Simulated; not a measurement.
Two isomers of C2H8O2Si: A = `C[SiH2]C(O)O`, B = `OCOC[SiH3]`.

Gas-phase electronic energies from the program, PBE0-D4/def2-TZVP geometries. CCSD(T)/CBS is the MP2 limit (def2-TZVPP, def2-QZVPP) plus CCSD(T) − MP2 in def2-TZVPP, frozen cores. Functionals use def2-TZVPP. B3LYP here is the variant with VWN-RPA as its local correlation; programs differ in this. One conformer a species, not always the lowest.

A:

```xyz
13

C    -0.7833   -1.0962    1.4412
Si   -0.3207   -0.8000   -0.3435
C     0.2426    1.0129   -0.5573
O     0.4386    1.2538   -1.9251
O     1.4060    1.2828    0.1974
H    -1.0189   -2.1481    1.6167
H     0.0421   -0.8145    2.0989
H    -1.6577   -0.5038    1.7209
H    -1.4591   -1.1033   -1.2511
H     0.8508   -1.6405   -0.7271
H    -0.5042    1.7026   -0.1407
H     0.6715    2.1821   -2.0371
H     2.0922    0.6722   -0.0932
```

B:

```xyz
13

O    -2.1689    0.7453   -0.6803
C    -1.5391    0.0619    0.3622
O    -0.3654    0.6790    0.7914
C     0.6870    0.6372   -0.1692
Si    1.7167   -0.9489   -0.0336
H    -2.4324    1.6105   -0.3522
H    -2.1727    0.0013    1.2528
H    -1.3459   -0.9445   -0.0267
H     1.3340    1.4951    0.0351
H     0.2913    0.7787   -1.1814
H     2.7705   -0.9400   -1.0847
H     0.8671   -2.1557   -0.2181
H     2.3577   -1.0199    1.3047
```

Q: Which isomer does CCSD(T)/CBS put lower? Give the gap. (Best estimate.)

A: The calculation gave: A, by 80.2 kJ/mol.

Q: Give E(B) − E(A) in kJ/mol with CCSD(T)/def2-TZVPP, HF/def2-TZVPP, CCSD/def2-TZVPP, B2PLYP, B3LYP, MP2/def2-TZVPP, PBE0-D4. (Estimate.)

A: The calculation gave: CCSD(T)/def2-TZVPP 75.9, HF/def2-TZVPP 65.5, CCSD/def2-TZVPP 75.4, B2PLYP 76.2, B3LYP 74.0, MP2/def2-TZVPP 81.9, PBE0-D4 79.1. None reverses the order clearly.

Largest T1 diagnostic: 0.012.

In def2-TZVPP, CCSD(T) changes the Hartree–Fock value by +10.4 kJ/mol (the triples alone add +0.5 kJ/mol) and MP2 changes it by +16.4 kJ/mol.

Wall times of runs on species here (13 atoms): PBE0-D4/def2-TZVPP single point (2 runs), 2.5 to 3.9 s each; PBE0-D4/def2-TZVP relaxation (2 runs), 22 to 32 s each; MP2/def2-QZVPP single point (2 runs), 21 to 45 s each; CCSD(T)/def2-TZVPP single point (2 runs), 2 to 5.3 min each. They ran on 4 threads of Arm Neoverse V1 or Intel Xeon Platinum 8488C. The hosts were shared with other jobs. The program was a development build.
